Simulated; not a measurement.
`[SiH3][O][Mg][SH]` + `CO[Si]O` → `C[O][Mg][SH]` + `O[Si]O[SiH3]`  (redistribution)

Computed with an electronic-structure code on PBE0-D4/def2-TZVP structures; ΔE is electronic, products minus reactants. CCSD(T)/CBS is the MP2 limit (def2-TZVPP, def2-QZVPP) plus CCSD(T) − MP2 in def2-TZVPP, frozen cores. This one scheme is used for every species. DFT in def2-TZVPP. B3LYP here is the variant with VWN-RPA as its local correlation; programs differ in this. HSE06 is defined as in plane-wave codes. For Mg outer-core shells are correlated without core-valence functions, which leaves a few kJ/mol of doubt a bond. One conformer a species, not always the lowest.

| level | ΔE (kcal/mol) | difference from CCSD(T)/CBS |
| --- | --- | --- |
| PBE-D4 | 6.0 | -0.7 |
| PBE0-D4 | 6.0 | -0.7 |
| r2SCANh-D4 | 6.4 | -0.3 |
| HSE06-D4 | 6.0 | -0.7 |
| ωB97M-V | 6.0 | -0.7 |
| PBE-QIDH | 6.4 | -0.3 |
| PBE | 6.1 | -0.6 |
| r2SCAN | 6.4 | -0.3 |
| PBE0 | 6.1 | -0.6 |
| B3LYP | 5.6 | -1.1 |
| BHLYP | 5.7 | -1.0 |
| CCSD/def2-SVP | 5.2 | -1.5 |
| CCSD/def2-TZVPP | 6.4 | -0.3 |
| CCSD(T)/def2-TZVPP | 6.6 | -0.1 |
| HF/def2-QZVPP | 5.7 | -1.0 |
| MP2/def2-QZVPP | 6.6 | -0.1 |
| CCSD(T)/CBS | 6.7 | 0 |

Largest T1 diagnostic among the species: 0.014.

Leaving LDA and LC-ωPBE aside and taking each functional with its dispersion term where it has one, the values, not all of them listed here, spread over 1.4 kcal/mol, from BHLYP-D4 to B97M-V. At CCSD(T), def2-SVP lies −1.3 kcal/mol from the extrapolated value and def2-TZVPP −0.1 kcal/mol.

CCSD(T)/CBS has its own doubt, a few kJ/mol and more with outer-core shells, so smaller differences from it don't rank the levels.

Wall times of runs on species here (8 atoms): PBE-D4/def2-TZVPP single point (4 runs), 1.4 to 3 s each; CCSD(T)/def2-SVP single point (4 runs), 2.1 to 3.9 s each; LC-wPBE/def2-TZVPP single point, 3 s; wB97M-V/def2-TZVPP single point (4 runs), 5.5 to 15 s each; MP2/def2-QZVPP single point (3 runs), 9.5 to 19 s each; PBE0-D4/def2-TZVP vibrational analysis (4 runs), 52 s to 2 min each. They ran on 2 threads of AMD EPYC 7R13 (where recorded). Some hosts were shared, and the program was a development build.
